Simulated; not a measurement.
Rn+, configuration [Hg] 6p5. Calculated with a radial shooting solver on a logarithmic mesh with Libxc functionals: scalar-relativistic Kohn-Sham, exchange-only PBE, spin-polarised, spherical densities, finite nucleus; open shells are filled with parallel spins first (spin-orbit coupling, left out, can overturn this in heavy ions); Fermi nuclear charge, rms radius 5.6915 fm.

Unscreened Slater integrals over Kohn-Sham orbitals (eV). They are taken over the spin-up orbitals. Empty in this configuration: 7s.

integral     value
F0(6p,6p)   10.368
F2(6p,6p)   5.6132
F0(6p,6s)   11.506
G1(6p,6s)   7.0509
F0(6p,5d)   12.816
F2(6p,5d)   4.0180
G1(6p,5d)   1.3453
G3(6p,5d)   1.2034
F0(6p,7s)   6.0657
G1(6p,7s)  0.69571
F0(6s,6s)   13.292
F0(6s,5d)   15.748
G2(6s,5d)   2.9693
F0(6s,7s)   6.2356
G0(6s,7s)  0.26427
F0(5d,5d)   22.758
F2(5d,5d)   12.007
F4(5d,5d)   8.0982
F0(5d,7s)   6.4787
G2(5d,7s)  0.23666
F0(7s,7s)   4.9822

Derived for the open shells (J is the average intra-shell exchange parameter used in DFT+U). 6p: J = F2/5 = 1.123 eV.

The run behind this took 0.29 s of wall time on one thread (processor not recorded).
